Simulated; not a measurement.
Species: the rutherfordium ion Rf2+. Configuration: [Rn] 5f13 7s2 7p1 (not the ground configuration). Method: Dirac Kohn-Sham, PBEsol, spin-unpolarised, spherical densities, point nucleus; open shells are shared between the two j in proportion to 2j + 1; computed with a radial shooting solver on a logarithmic mesh with Libxc functionals.

Normalised radial functions P(r) = r R(r) (large component), r in bohr:

r	6p1/2
0.0009139	0.0238
0.001477	0.0348
0.002387	0.0519
0.003857	0.0788
0.006234	0.1192
0.01007	0.1720
0.01628	0.2155
0.02631	0.1838
0.04252	-0.0103
0.06872	-0.2728
0.1102	-0.1425
0.178	0.3758
0.2877	0.0085
0.465	-0.5772
0.7514	0.4902
1.214	1.0574
1.962	0.4214
3.172	0.0438
5.125	0.0007
8.283	0.0000

6p1/2: eigenvalue -75.908 eV, 4 radial nodes at r = 0.0418, 0.126, 0.289, 0.633 bohr, <r> = 1.23 bohr, 90 % of the charge inside 1.76 bohr.

The run behind this needed 0.22 s on one thread (processor not recorded).
